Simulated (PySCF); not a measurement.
Cost against size for one kind of job: GIAO PBE0/pcSseg-1 NMR shielding, non-relativistic, gas phase (PySCF 2.14.0, density-fitted response routines); work: shieldings, ring-centre shieldings, charges and field gradients. Hardware: Arm Neoverse V1, one thread, no GPU, on a shared host. Other jobs ran on the host; a repeat could differ by tens of per cent or more. Peak memory is the resident size of the whole Python process, interpreter and libraries included.

```csv
species (SMILES),atoms,electrons,basis functions,SCF cycles,wall time,peak memory
O=C[C@@H]1CC=C(S[SiH3])C1,19,84,217,14,59 s,1.1 GiB
CC[Si@H]1C(=O)C=C1SC,19,84,217,15,59 s,1.0 GiB
C#C[C@@H]1C[S@@](=O)[C@H]1[SiH2]C,19,84,217,15,50 s,1.1 GiB
CS[Si@]1(C)CC=CC1=O,19,84,217,15,56 s,1.0 GiB
C=CS[C@@H]1C[Si@@H]1C(C)=O,19,84,217,15,?,?
C#C[C@@H]1C[S@](=O)[C@@H]1[SiH2]C,19,84,217,15,51 s,1.0 GiB
C[C@@H](S)[C@@H]1[SiH2]C=CC1=O,19,84,217,15,51 s,1.0 GiB
O=C1C=CC[C@@H](S[SiH3])C1,19,84,217,15,?,?
CC[Si@@H](S)c1ccoc1,19,84,217,13,?,?
CCC[C@@]1([SiH3])C[C@H]1CC,27,80,250,12,70 s,1.1 GiB
```

Problem. Estimate the withheld figures.

Solution. `C=CS[C@@H]1C[Si@@H]1C(C)=O`: 60 s, 1.0 GiB; `O=C1C=CC[C@@H](S[SiH3])C1`: 60 s, 1.0 GiB; `CC[Si@@H](S)c1ccoc1`: 59 s, 1.0 GiB.

Problem. Which species took longest, and how many times the shortest run?

Solution. `CCC[C@@]1([SiH3])C[C@H]1CC`, at 70 s: about 1.4 times the shortest (50 s).
